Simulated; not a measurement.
Species: neutral californium. Configuration: [Rn] 5f10 7s2. All-electron calculation, scalar-relativistic Kohn-Sham, PBE, spin-polarised, spherical densities, point nucleus; open shells are filled with parallel spins first (spin-orbit coupling, left out, can overturn this in heavy ions); hard spherical wall at 3.5 bohr. Program: a radial shooting solver on a logarithmic mesh with Libxc functionals.

Normalised radial functions P(r) = r R(r), r in bohr:

```
   r/bohr * 6d up, o 7s up, + 7s down (the largest magnitude, 0.893, reaches the edge; | marks zero, & curves that meet)
 0.001367                             * &
 0.001566                             * &
 0.001809                             * &
 0.002072                             * &
 0.002393                             * &
 0.002742                             *  &
 0.003166                             *  &
 0.003627                             *  &
 0.004189                             *  &
   0.0048                             *  &
 0.005543                             *  &
  0.00635                             *  &
 0.007334                             * &
 0.008402                             * &
 0.009704                             * &
  0.01121                             *&
  0.01284                             &
  0.01483                             &
  0.01699                            &|*
  0.01962                           & |*
  0.02248                          &  |*
  0.02596                         &   |*
  0.02974                         &   | *
  0.03435                         &   | *
  0.03935                         &   |  *
  0.04545                          &  |   *
  0.05207                            &|   *
  0.06013                             |&   *
  0.06889                             |  & *
  0.07956                             |    &
  0.09115                             |    *&
   0.1053                             |   *&
   0.1206                             |  *&
   0.1393                             *&
   0.1596                           & |
   0.1843                       &*    |
   0.2128                     &*      |
   0.2438                      &      |
   0.2816                      *  &   |
   0.3226                         *   &
   0.3726                             *     &
   0.4269                             |   *     &
    0.493                             |        * &
   0.5648                             |       &  *
   0.6523                             |&         *
   0.7473                      +o     |        *
   0.8631               &             |   *
   0.9888            &              * |
    1.142             &     *         |
    1.308             *     &         |
    1.511        *                    &
    1.731     *                       |          &
    1.999   *                         |                    &
     2.29     *                       |                          &
    2.645          *                  |                         &
    3.031                  *          |                &
      3.5                             &
```

6d up (empty): eigenvalue 14.544 eV, 3 radial nodes at r = 0.142, 0.374, 0.942 bohr, <r> = 2.00 bohr, 90 % of the charge inside 2.72 bohr. 7s up: eigenvalue 19.447 eV, 6 radial nodes at r = 0.0136, 0.0569, 0.147, 0.319, 0.667, 1.50 bohr, <r> = 2.20 bohr, 90 % of the charge inside 2.91 bohr. 7s down: eigenvalue 20.163 eV, 6 radial nodes at r = 0.0136, 0.0569, 0.147, 0.319, 0.667, 1.51 bohr, <r> = 2.20 bohr, 90 % of the charge inside 2.91 bohr.

Timing: the run behind this needed 0.46 s of wall time on one thread (processor not recorded).
